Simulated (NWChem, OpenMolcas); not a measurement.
**How basis sets differ on CH6FNSi (SMILES NC(F)[SiH3])**

CH6FNSi: 10 atoms, total charge 0, spin state singlet. SMILES: `NC(F)[SiH3]`. The shape is that of a PBE0-D4/def2-TZVP optimisation. This is one conformer, not always the lowest.

```xyz
10

N    -0.7093    1.1062   -0.6837
C     0.4555    0.4785   -0.2153
F     1.3098    0.0392   -1.2663
Si    0.0435   -1.0402    0.8587
H    -1.3146    0.4922   -1.2103
H    -0.5336    1.9535   -1.2067
H     1.0509    1.2062    0.3454
H    -0.9423   -1.8721    0.1176
H    -0.5511   -0.5888    2.1424
H     1.2742   -1.8259    1.1211
```

Quantity: the dipole moment, in D. The values are calculated.

| level | kind | program | value (D) |
| --- | --- | --- | --- |
| HF/ANO-RCC-MB (DKH2) | Hartree–Fock | OpenMolcas | 1.23 |
| HF/ANO-XS-MB (DKH2) | Hartree–Fock | OpenMolcas | 1.78 |
| HF/STO-3G | Hartree–Fock | NWChem | 0.38 |
| HF/3-21G | Hartree–Fock | NWChem | 1.18 |
| HF/cc-pVDZ | Hartree–Fock | OpenMolcas | 1.36 |

The values span 0.38 to 1.78 D. Magnitudes only. Sets without polarisation functions give poor dipoles.

Wall times with 10 atoms in the input: NWChem (2 runs), 2.8 to 2.9 s each. They ran on one thread of various AMD EPYC and Intel Xeon processors. The hosts were shared with other jobs.
